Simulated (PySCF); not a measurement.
**Structure revision by computed shifts**

A compound C4H11NO3Si2 gives the data below (simulated from a calculation) and was assigned the structure `N[Si@@]1(O[SiH3])CCOC(=O)C1`.

$^{13}$C{$^{1}$H} NMR (computed): δ 170.5 (CH), 67.5 (CH2), 44.7 (CH2), 34.6 (CH2).

$^{1}$H NMR (400 MHz, computed): δ 8.16 (s, 1H), 5.21 (s, 3H), 5.08 (s, 1H), 4.53 (m, 1H), 4.25 (m, 1H), 3.58 (m, 1H), 3.41 (m, 1H), 1.72 (m, 1H), 1.68 (m, 1H).

Method: coordinates at the GFN2-xTB level, PBE0/pcSseg-1 with gauge-including orbitals, in PySCF 2.14 (no solvent, a single conformation, relativity neglected, fast rotation and ring inversion assumed for equivalent nuclei).

Scale: TMS for $^{1}$H, $^{13}$C (reference shieldings calculated alike).

Q: Compare with the shifts computed for the proposed structure, pairing carbons in order of shift.

A: Structure with atom numbers: `[NH2:1][Si@@:2]1([O:3][SiH3:4])[CH2:5][CH2:6][O:7][C:8](=[O:9])[CH2:10]1` (H(Xn): hydrogen on atom n).

```csv
atom,computed for proposal,given list,difference
C8,174.9,170.5,+4.4
C6,66.0,67.5,-1.5
C10,30.7,44.7,-14.0
C5,20.6,34.6,-14.0
```

The rms difference is 10.1 ppm and the largest -14.0 ppm at C10 (sp3 CH2 bonded to Si, α to a carbonyl). The carbon types in order of shift don't match either: C, CH2, CH2, CH2 for the proposal against CH, CH2, CH2, CH2 in the data. The proposal doesn't fit.

Q: Which isomer fits?

A: SMILES O=CN1CCCO[Si@@H]1O[SiH3].

Carbon types of the structure: 1 × CH, 3 × CH2, leaving 4 H on heteroatoms. δC 170.5: amide carbonyl carbon; lone-pair donation from the attached heteroatom keeps it upfield of a ketone carbonyl. δC 67.5: sp3 CH2 bonded to O; deshielded by the electronegative neighbour. δC 34.6: sp3 CH2 in a ring; aliphatic region, no heteroatom directly attached. δH 3.58, 3.41: hydrogen on an sp3 CH2 bonded to N; its carbon carries N, an electronegative neighbour.

The data come from this structure; uniqueness wasn't tested.

Shifts are as computed. Against solution values, carbons near 30 ppm lie about +3 ppm off and those near 130 ppm about +5 ppm. Of 1309 compounds with measured shifts, 239 miss one by over three times the rms of a fit or turn the order of signals round; such compounds aren't used in these exercises. Multiplicities follow the n + 1 count of equivalent neighbours, as no J values were calculated; m marks all less simple cases, F and P coupling included.

Time and hardware: two timed runs behind this (PBE0/pcSseg-1 NMR shielding; inputs of 21 atoms) needed 55 s of wall time each, on one thread of Arm Neoverse V2. The hosts were shared with other jobs, which can slow a run.
